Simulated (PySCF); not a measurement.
**Bonding in `CCN(C)c1ccc(C)cc1`**

C10H15N.
Atom-mapped SMILES: `[CH3:1][CH2:2][N:3]([CH3:4])[c:5]1[cH:6][cH:7][c:8]([CH3:9])[cH:10][cH:11]1` (hydrogens: H12, H13, H14 on C1; H15, H16 on C2; H17, H18, H19 on C4; H20 on C6; H21 on C7; H22, H23, H24 on C9; H25 on C10; H26 on C11)

Geometry (PBE0-D3(BJ)/def2-SVP, Å), atoms numbered from 1 in this order:
```xyz
26
C10H15N angstrom
C      2.982   -0.013   -1.299
C      2.333    1.072   -0.448
N      1.428    0.575    0.562
C      1.965    0.226    1.849
C      0.127    0.233    0.252
C     -0.413    0.413   -1.040
C     -1.732    0.081   -1.320
C     -2.590   -0.452   -0.352
C     -4.001   -0.845   -0.681
C     -2.053   -0.632    0.926
C     -0.736   -0.306    1.230
H      3.575   -0.699   -0.675
H      2.222   -0.612   -1.823
H      3.653    0.426   -2.053
H      1.797    1.790   -1.089
H      3.111    1.662    0.062
H      1.456    0.761    2.672
H      3.027    0.500    1.884
H      1.890   -0.857    2.063
H      0.202    0.816   -1.844
H     -2.105    0.241   -2.337
H     -4.051   -1.869   -1.091
H     -4.442   -0.175   -1.434
H     -4.644   -0.822    0.211
H     -2.686   -1.041    1.719
H     -0.382   -0.464    2.248
```

Bond orders from the PBE0/pcSseg-1 density (PySCF). One conformer (not necessarily the lowest) at the PBE0-D3(BJ)/def2-SVP geometry, without solvent, vibrations or thermal averaging.

**Question.** How far do the computed orders between heavy atoms stray from the drawn ones?

**Answer.** The largest departure is 0.171, at C5–C6 (drawn aromatic, 1.329), counting aromatic bonds as 1.5. The bonds drawn aromatic range from 1.33 to 1.50.

**Question.** Set the Mayer orders of the bonds between heavy atoms beside their lengths.

**Answer.** 
```tsv
bond	drawn as	length (Å)	Mayer order
C1–C2	single	1.524	1.048
C2–N3	single	1.444	0.976
N3–C4	single	1.437	0.983
N3–C5	single	1.380	0.964
C5–C6	aromatic	1.412	1.329
C6–C7	aromatic	1.389	1.500
C7–C8	aromatic	1.399	1.388
C8–C9	single	1.501	1.072
C8–C10	aromatic	1.397	1.401
C10–C11	aromatic	1.391	1.489
C11–C5	aromatic	1.411	1.333
```

By pair of heavy elements: C–C: lowest C1–C2 (1.048, 1.524 Å), highest C6–C7 (1.500, 1.389 Å). C–N: all 3 within 0.02 of one another (0.964 to 0.983).

**Question.** And the bonds to hydrogen?

**Answer.** C–H: 0.94 to 0.96 (15 bonds).

**Question.** Sum the orders of all bonds at each heavy atom with more than one neighbour and set the sums beside the valence in the SMILES.

**Answer.** C1 3.932 (drawn 4), C2 3.913 (drawn 4), N3 2.923 (drawn 3), C4 3.843 (drawn 4), C5 3.626 (drawn 4), C6 3.769 (drawn 4), C7 3.851 (drawn 4), C8 3.861 (drawn 4), C9 3.934 (drawn 4), C10 3.852 (drawn 4), C11 3.770 (drawn 4). Orders between atoms that aren't bonded are not in these sums.

The Mayer order sums products of elements of PS (density times overlap matrix) between the two atoms' basis functions, so it depends on the basis set.

The PBE0/pcSseg-1 NMR shielding run behind this (26 atoms in its input) took 82 s of wall time on 2 threads of AMD EPYC, with a peak memory of 2 GiB. The host was shared with other jobs, which can slow a run.
